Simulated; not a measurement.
The numbers below are computed, except where a source is named.
Dispersion coefficients C6 (hartree bohr^6) between ground-configuration atoms and ions, from the Casimir-Polder integral (3/pi) of alpha_A(iw) alpha_B(iw). Code: a radial shooting solver on a logarithmic mesh with Libxc functionals. Model: scalar-relativistic Kohn-Sham, PBE, spin-polarised, spherical densities, finite nucleus; open shells are filled with parallel spins first (spin-orbit coupling, left out, can overturn this in heavy ions); Fermi nuclear charge, rms radius of each element as measured or else 0.836 A^(1/3) + 0.57 fm. Response by self-consistent Sternheimer equations with the Hartree and adiabatic LDA kernel, the relativistic mass of each level held fixed and spin-orbit coupling left out. For heavy and open-shell atoms this level of theory can miss by tens of per cent.

\begin{tabular}{lrrrrrrrr}
C6 & Hg3+ & Pb+ & Sc & Li+ & Pb & Ta+ & Bi & Sg2+ \\ \hline
Hg3+ & 33.61 &  &  &  &  &  &  &  \\
Pb+ & 80.32 & 236.2 &  &  &  &  &  &  \\
Sc & 138.5 & 514.7 & 1468 &  &  &  &  &  \\
Li+ & 1.652 & 3.559 & 5.512 & 0.08666 &  &  &  &  \\
Pb & 129.1 & 423.6 & 1055 & 5.445 & 810.1 &  &  &  \\
Ta+ & 89.38 & 280.3 & 660.2 & 3.849 & 521.8 & 340.0 &  &  \\
Bi & 123.5 & 393.0 & 931.8 & 5.259 & 734.5 & 477.8 & 672.3 &  \\
Sg2+ & 73.12 & 205.1 & 424.2 & 3.321 & 358.8 & 239.9 & 335.5 & 180.1 \\
\end{tabular}

Static polarisabilities (bohr^3): Hg3+ ([Xe] 4f14 5d9) 5.736, Pb+ ([Hg] 6p1) 27.74, Sc ([Ar] 3d1 4s2) 118.8, Li+ ([He]) 0.2084, Pb ([Hg] 6p2) 70.32, Ta+ ([Xe] 4f14 5d3 6s1) 39.75, Bi ([Hg] 6p3) 55.94, Sg2+ ([Rn] 5f14 6d3 7s1) 21.38. The combination rule 2 Ca Cb / ((alpha_b/alpha_a) Ca + (alpha_a/alpha_b) Cb) gives 348.0 for Pb-Sg2+, against 358.8 from the integral.

Time and hardware: 8 timed runs behind this took 0.09 to 4.3 s of wall time each (median 1.8 s), on one thread (processor not recorded).
